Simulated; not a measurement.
All-electron atom: Sg14+ in [Rn] 5f6 (the NIST ground configuration). Method: non-relativistic Kohn-Sham, SOGGA, spin-polarised, spherical densities, point nucleus; open shells are filled with parallel spins first (spin-orbit coupling, left out, can overturn this in heavy ions); relativity is left out, which matters for an element this heavy; computed with a radial shooting solver on a logarithmic mesh with Libxc functionals.

X-ray form factor f0, the Fourier transform of the density (f0(0) = 92):

sin(theta)/lambda (1/angstrom),f0 (electrons)
0.05,91.511
0.1,90.082
0.15,87.823
0.2,84.900
0.25,81.505
0.3,77.837
0.4,70.361
0.5,63.454
0.6,57.481
0.8,48.024
1,40.848
1.25,34.114
1.5,29.037
2,21.182

Time and hardware: the calculation behind this needed 0.32 s of wall time on one thread (processor not recorded).
